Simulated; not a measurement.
Telling isomers of C2H4AlSi apart by their spectra

These gas-phase data were calculated for one isomer of C2H4AlSi at PBE0-D3(BJ)/def2-SVP (harmonic, unscaled wavenumbers; equilibrium rotational constants with average atomic masses):

* rotational constants: 5.916, 4.329, 2.539 GHz
* all wavenumbers above 1500 cm⁻¹: 3120, 3118, 3030, 1948

Candidates:

(1) `[CH]1=C[SiH2][Al]1`, a doublet
(2) `[CH]1=C[SiH][AlH]1`, a doublet
(3) `C[C]1=[Si][AlH]1`, a doublet

**Question.** Which candidate do the data belong to?

**Answer.** Candidate (3). No mode falls between 2000 and 2380 cm⁻¹, where the Si–H stretch of (1), (2) would stand.

The same quantities for all candidates:

```tsv
	rotational constants (GHz)	wavenumbers above 1500 cm⁻¹	E above the lowest, PBE0-D3(BJ)/def2-SVP (kcal/mol)
(1)	7.131, 4.522, 2.859	3166, 3074, 2204, 2199, 1529	0.0
(2)	7.103, 4.737, 2.874	3163, 3115, 2175, 1930	6.5
(3)	5.916, 4.329, 2.539	3120, 3118, 3030, 1948	6.6
```

Harmonic stretches to hydrogen usually lie a few per cent above observed fundamentals. Open shells are spin-unrestricted. Programs: an electronic-structure code.

Timing: 6 timed runs behind this (inputs of 8 atoms) took 38 s to 3.3 min of wall time each (median 2.6 min), on 2 threads of Intel Xeon at 2.5 GHz (Skylake/Cascade Lake). The hosts were shared, so the times are rough. The program was a development build.
